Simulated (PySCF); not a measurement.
Structure problem from calculated spectra and properties.

Formula: C5H14OSi3.

- NMR, other nuclei: isotropic shieldings of nuclei other than C and H, by class: 317 (1 O), 375 (1 Si), 384 (1 Si), 432 (1 Si) ppm [GIAO PBE0/pcSseg-1]
- Rotational structure: rotational constants A, B, C: 1.244, 0.561, 0.450 GHz [GFN2-xTB]
- 1H NMR: chemical shifts (computed TMS as zero) by class: 5.75 (1 H), 5.67 (1 H), 4.95 (1 H), 4.38 (1 H), 4.15 (1 H), 1.92 (1 H), 1.20 (3 H), 1.04 (1 H), 0.63 (1 H), -0.01 (3 H) ppm [GIAO PBE0/pcSseg-1]
- Dipole: 1.07 D [PBE0/pcSseg-1]
- 13C NMR: chemical shifts (computed TMS as zero) by class: 102.1 (1 C), 92.0 (1 C), 15.8 (1 C), 9.5 (1 C), -11.6 (1 C) ppm [GIAO PBE0/pcSseg-1]

Gas-phase values; electronic properties from PySCF, density fitting. Levels stand in brackets. Geometry: GFN2-xTB, one conformer, isolated molecule. NMR classes are plain means over equivalent atoms (diastereotopic ones count apart unless rotation or inversion swaps them), as if these changed places fast.

**Question.** Give a SMILES that accounts for the data.

**Answer.** Numbering: `[CH:1]#[C:2][Si@@H:3]([CH2:4][CH3:5])[O:6][SiH2:7][SiH2:8][CH3:9]`. Its formula, C5H14OSi3, gives 2 degrees of unsaturation: 0 rings and 2 π bonds in the structure found. 5 carbons fall into 5 classes; from least to most shielded: terminal alkyne carbon [C1] (102.1 ppm), alkyne carbon [C2] (92.0 ppm), sp3 carbon bound to silicon [C4] (15.8 ppm), methyl carbon [C5] (9.5 ppm), Si-methyl carbon [C9] (-11.6 ppm). Hydrogen classes from least to most shielded: 1 H on an oxygen-bound silicon, Si7 (5.75 ppm), 1 H on an oxygen-bound silicon, Si7 (5.67 ppm), 1 H on an oxygen-bound silicon, Si3 (4.95 ppm), 1 H on an SiH2 silicon, Si8 (4.38 ppm), 1 H on an SiH2 silicon, Si8 (4.15 ppm), 1 H on a terminal alkyne carbon, C1 (1.92 ppm), 3 H on a methyl carbon, C5 (1.20 ppm), 1 H on an sp3 carbon bound to silicon, C4 (1.04 ppm), 1 H on an sp3 carbon bound to silicon, C4 (0.63 ppm), 3 H on an Si-methyl carbon, C9 (-0.01 ppm). The other shieldings belong to: 317 ppm, siloxane oxygen [O6]; 375 ppm, oxygen-bound silicon [Si7]; 384 ppm, oxygen-bound silicon [Si3]; 432 ppm, SiH2 silicon [Si8]. The optimised geometry has point group C1 and is an asymmetric top. Structure: `C#C[Si@@H](CC)O[SiH2][SiH2]C`. Computed isomers that give other values at the same levels: `C=C(C)[SiH2]O[SiH]1C[SiH2]C1` (13C chemical shifts (computed TMS as zero) by class: 152.0 (1 C), 135.3 (1 C), 23.8 (1 C), 7.6 (2 C) ppm); `[SiH3]/C=C/[Si@@H](O[SiH3])C1CC1` (13C chemical shifts (computed TMS as zero) by class: 161.0 (1 C), 149.0 (1 C), 3.4 (1 C), 1.9 (1 C), -0.8 (1 C) ppm); `O=CC([SiH3])([SiH3])[SiH2]C1CC1` (13C chemical shifts (computed TMS as zero) by class: 208.2 (1 C), 29.6 (1 C), 4.6 (2 C), -5.9 (1 C) ppm). The assignments are read from this structure; whether some other isomer fits the data as well wasn't checked. The mirror image fits equally.

Shape of the structure used: `[CH:1]#[C:2][Si@@H:3]([CH2:4][CH3:5])[O:6][SiH2:7][SiH2:8][CH3:9]`: C2–Si3–C4–C5 174°, C2–Si3–O6–Si7 -59°, Si3–O6–Si7–Si8 35°, O6–Si7–Si8–C9 169°.

Time and hardware: 4 timed runs behind this (PBE0/pcSseg-1 NMR shielding; inputs of 23 atoms) needed 1.9 to 2.3 min of wall time each, on one thread of Arm Neoverse N1. The hosts were shared with other jobs, which can slow a run.
